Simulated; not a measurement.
A set of 12 reactions (ligand exchange), with CCSD(T)/CBS values in kJ/mol:

```tsv
reaction	ΔE
`BB(O)S` + `CNCF` → `BN(C)CF` + `OBS`	-171.2
`Cl[SiH2][S][GeH2][Cl]` + `N[Si](F)(F)Cl` → `F[Si](F)(Cl)N[SiH2]Cl` + `[SH][GeH2][Cl]`	2.8
`C=C=C[SiH2][SiH3]` + CH₃NH₂ → `CN[SiH2][SiH3]` + `C=C=C`	-27.0
`N[SiH2]O[SiH3]` + CH₃NH₂ → `CN[SiH2]N` + `O[SiH3]`	64.2
`COB(N)OC` + CH₃OH → `COB(OC)OC` + NH₃	-38.4
`C[O][Sc]([Cl])[Cl]` + HCl → `[Cl][Sc]([Cl])[Cl]` + CH₃OH	-16.0
`N[SiH2]O[SiH3]` + `OBF` → `N[SiH2]OBF` + `O[SiH3]`	19.6
`F[SiH](F)S[SiH2]Cl` + `C=N` → `C=N[SiH](F)F` + `S[SiH2]Cl`	11.7
`F[SiH](F)[AlH2]` + `N[SiH](O)O` → `O[SiH](O)N[SiH](F)F` + `[AlH3]`	-101.8
`C=C[SiH](N)OC` + HCl → `CO[SiH](N)Cl` + `C=C`	-104.3
`C[SiH](F)[SeH]` + CH₃OH → `CO[SiH](C)[SeH]` + H–F	33.6
`C=C[SiH](N)OC` + HCl → `C=C[SiH](N)Cl` + CH₃OH	-3.6
```

Program: an electronic-structure code. Geometries: PBE0-D4/def2-TZVP. ΔE: electronic, gas phase. CCSD(T)/CBS adds triple-zeta CCSD(T) − MP2 to the extrapolated MP2 energy (def2 sets, frozen cores). This one scheme is used for every species. Functionals use def2-TZVPP. B3LYP here is the variant with VWN-RPA as its local correlation; programs differ in this. For Ge, Sc, Se outer-core shells are correlated without core-valence functions, which leaves a few kJ/mol of doubt a bond. Scalar relativity is left out up to krypton. One conformer a species, not always the lowest.

Task: Give the mean, mean absolute and largest difference (level minus CCSD(T)/CBS, kJ/mol) for: PBE-D4, PBE0-D4, B3LYP-D4, PBE, r2SCAN, B3LYP, HF/def2-TZVPP, MP2/def2-TZVPP, SCS-MP2/def2-TZVPP, CCSD/def2-TZVPP, SCS-MP2/def2-QZVPP, HF/CBS(def2), MP2/CBS(def2), CCSD/CBS(def2). (An estimate is asked.)

Result: the program gave:
| level | mean | mean absolute | largest |
| --- | --- | --- | --- |
| PBE-D4 | 3.8 | 6.3 | 21.5 |
| PBE0-D4 | 2.0 | 4.7 | 11.5 |
| B3LYP-D4 | 0.6 | 1.7 | 3.1 |
| PBE | 3.9 | 7.0 | 27.2 |
| r2SCAN | 0.5 | 2.6 | 8.2 |
| B3LYP | 0.8 | 5.0 | 13.9 |
| HF/def2-TZVPP | -3.4 | 10.0 | -19.0 |
| MP2/def2-TZVPP | -1.3 | 2.5 | -9.4 |
| SCS-MP2/def2-TZVPP | -1.1 | 2.8 | -7.4 |
| CCSD/def2-TZVPP | -0.5 | 2.7 | -7.6 |
| SCS-MP2/def2-QZVPP | -1.1 | 2.1 | -6.5 |
| HF/CBS(def2) | -3.5 | 10.7 | -20.0 |
| MP2/CBS(def2) | -1.2 | 3.1 | -7.4 |
| CCSD/CBS(def2) | -0.3 | 1.6 | -3.0 |

The largest T1 diagnostic in the set is 0.015, for `C[O][Sc]([Cl])[Cl]` (customary mark 0.02).

CCSD(T)/CBS is a level of theory with its own doubt, and the functionals carry their triple-zeta basis error, so these figures describe this set and don't rank the functionals.

Wall times of runs on species here (2 to 16 atoms): PBE-D4/def2-TZVPP single point (39 runs), 0.2 to 19 s each on 2 to 8 threads, plus one NVIDIA H100 GPU for 6 of the runs; B3LYP-D4/def2-TZVPP single point (39 runs), 0.25 to 21 s each on 2 to 8 threads, plus one NVIDIA H100 GPU for 6 of the runs; PBE0-D4/def2-TZVP relaxation (39 runs), 0.65 s to 4.6 min each on 2 to 8 threads, plus one NVIDIA H100 GPU for 6 of the runs; PBE0-D4/def2-TZVP vibrational analysis (31 runs), 1.2 s to 3.3 min each on 2 to 8 threads, plus one NVIDIA H100 GPU for 2 of the runs. They ran on various AMD EPYC, Arm Neoverse and Intel Xeon processors (where recorded). Some hosts and some GPUs were shared, and the program was a development build.
